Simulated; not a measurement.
Reactions of GaH$_{2}$I, SMILES `[GaH2][I]`.

Gas-phase electronic energies from the program, PBE0-D4/def2-TZVP geometries. CCSD(T)/CBS is the MP2 limit (def2-TZVPP, def2-QZVPP) plus CCSD(T) − MP2 in def2-TZVPP, frozen cores. This one scheme is used for every species. Elements past krypton have def2 core potentials. For Ga, Ge, I outer-core shells are correlated without core-valence functions, which leaves a few kJ/mol of doubt a bond. Scalar relativity is left out up to krypton. One conformer a species, not always the lowest. Close contacts that the SMILES don't draw, and that count in the energies: Ga···O 2.32 Å in `C[CH](O)[GaH2]`.

Problem. Order these by ΔE at CCSD(T)/CBS, lowest first. (Best estimate.)
A. `[GaH2][I]` + `C[CH2][GeH2][SiH3]` → `[SiH3][GeH2][GaH2]` + `CCI`
B. `[GaH2][I]` + `BN[SiH](C)C` → `C[SiH](C)[NH][GaH2]` + `BI`
C. `[GaH2][I]` + `O[SiH](S)Cl` → `S[SiH](Cl)[O][GaH2]` + HI
D. `[GaH2][I]` + `[SiH3]N[SiH3]` → `[SiH3][N]([SiH3])[GaH2]` + HI
E. `[GaH2][I]` + `FB(F)I` → `[I][GaH][I]` + `FBF`
F. `[GaH2][I]` + `CC[SiH2]S` → `S[SiH2][GaH2]` + `CCI`
G. `[GaH2][I]` + `C=C(Cl)C(C)O` → `C[CH](O)[GaH2]` + `C=C(Cl)I`
H. `[GaH2][I]` + silanol → `[SiH3][O][GaH2]` + HI

Solution. E (-96.1 kJ/mol), C (+49.3 kJ/mol), H (+57.4 kJ/mol), D (+74.0 kJ/mol), A (+115.4 kJ/mol), B (+141.1 kJ/mol), F (+159.7 kJ/mol), G (+209.9 kJ/mol).

Largest T1 diagnostic: 0.014, for `[SiH3][O][GaH2]`.

Wall times of runs on species here: PBE0-D4/def2-TZVP vibrational analysis (20 runs), 3.6 s to 4.5 min each. They ran on 2 to 4 threads of various AMD EPYC, Arm Neoverse and Intel Xeon processors (where recorded), plus one NVIDIA H100 GPU for 3 of the runs. Some shared hosts and GPUs; development build.
